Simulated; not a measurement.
Reactions of C2H10AlNSi, SMILES `[CH3][AlH][NH][SiH2]C`.

Program: an electronic-structure code. Geometries: PBE0-D4/def2-TZVP. ΔE: electronic, gas phase. CBS: MP2 limit from def2 TZ/QZ plus the TZ coupled-cluster correction, frozen cores. This one scheme is used for every species. DFT in def2-TZVPP. Triplets are unrestricted, without spin–orbit coupling. Each species was taken in one conformer, which may not be the lowest.

| reaction | CCSD(T)/CBS(def2) (kJ/mol) |
| --- | --- |
| `[CH3][AlH][NH][SiH2]C` + H₂O → `[CH3][AlH][OH]` + `C[SiH2]N` | -30 |
| `[CH3][AlH][NH][SiH2]C` + `O[SiH2][SiH3]` → `[CH3][AlH][O][SiH2][SiH3]` + `C[SiH2]N` | ? |
| `[CH3][AlH][NH][SiH2]C` → `C[CH]([SiH3])[AlH][NH2]` | ? |
| `[CH3][AlH][NH][SiH2]C` → `[CH2]` (triplet) + `C[SiH2][NH][AlH2]` | 480 |
| `[CH3][AlH][NH][SiH2]C` + `BO` → `B[O][AlH][CH3]` + `C[SiH2]N` | -32 |
| `[CH3][AlH][NH][SiH2]C` → `C[SiH2][N](C)[AlH2]` | 91 |
| `[CH3][AlH][NH][SiH2]C` → `C[SiH](C)[NH][AlH2]` | -2 |
| `[CH3][AlH][NH][SiH2]C` + `FCS` → `[CH3][AlH][S]CF` + `C[SiH2]N` | -6 |
| `[CH3][AlH][NH][SiH2]C` + HCl → `[CH3][AlH][NH][SiH2]Cl` + CH₄ | -116 |
| `[CH3][AlH][NH][SiH2]C` + `C=CSC[SiH3]` → `C=CS[SiH2]C` + `[CH3][AlH][NH]C[SiH3]` | ? |

**Question.** Fill in the missing values. (Estimate.)

**Answer.** Computed: `[CH3][AlH][NH][SiH2]C` + `O[SiH2][SiH3]` → `[CH3][AlH][O][SiH2][SiH3]` + `C[SiH2]N`: -58.1 kJ/mol; `[CH3][AlH][NH][SiH2]C` → `C[CH]([SiH3])[AlH][NH2]`: +110.4 kJ/mol; `[CH3][AlH][NH][SiH2]C` + `C=CSC[SiH3]` → `C=CS[SiH2]C` + `[CH3][AlH][NH]C[SiH3]`: +46.5 kJ/mol.

Largest T1 diagnostic: 0.014, for `BO`.

Wall-clock times of runs on species here (2 to 15 atoms): PBE0-D4/def2-TZVPP single point (21 runs), 0.2 to 6 s each on 2 to 4 threads; CCSD(T)/def2-TZVPP single point (21 runs), 0.25 s to 18 min each on 2 to 4 threads, plus one NVIDIA H100 GPU for one of the runs. They ran on various AMD EPYC, Arm Neoverse and Intel Xeon processors (where recorded). Some hosts and some GPUs were shared, so the times are rough. The program was a development build.
